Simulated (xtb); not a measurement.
ClO, charge +1, triplet, at a GFN2-xTB geometry (a state made from the parent by changing its charge; the spin is typed, not shown lowest), atoms displaced at random by about 0.06 Å a coordinate; GFN2-xTB run with xtb.

Starting point, a job that works:

Here is a job for xtb.
```
$ xtb mol.xyz --gfn 2 --chrg 1 --uhf 2 --opt --json

# file mol.xyz
2

Cl    -0.04630356     0.06059806    -0.40087826
O     -0.05294064    -0.03839292     0.93533358
```

It converges to -7.86410 Eh.

Edit:
```diff
-$ xtb mol.xyz --gfn 2 --chrg 1 --uhf 2 --opt --json
+$ xtb mol.xyz --gfn 3 --chrg 1 --uhf 2 --opt --json
```

### Question
Predict the outcome of the edited job.

### Answer
--gfn 3 names no method. The program accepts it and gives the same energy as the correct input, -7.86410 Eh, so here the slip does no harm.

Edit:
```diff
-$ xtb mol.xyz --gfn 2 --chrg 1 --uhf 2 --opt --json
+$ xtb mol.xyz --gfn 2 --chrg 1 --uhf 2 --opt --optimise --json
```

### Question
What does the program do after this edit?

### Answer
An option is misspelt. The program ignores the option; the run is otherwise unchanged.

Edit:
```diff
-$ xtb mol.xyz --gfn 2 --chrg 1 --uhf 2 --opt --json
+$ xtb mol.xyz --gfn 2 --chrg 1 --uhf 2 --opt --alpb c2cl2 --json
```

### Question
Predict the outcome of the edited job.

### Answer
The solvent name is misspelt. The program stops before any SCF cycle: `-1- solv_model_loadInternalParam: solvent: 'c2cl2' is not parametrized`.
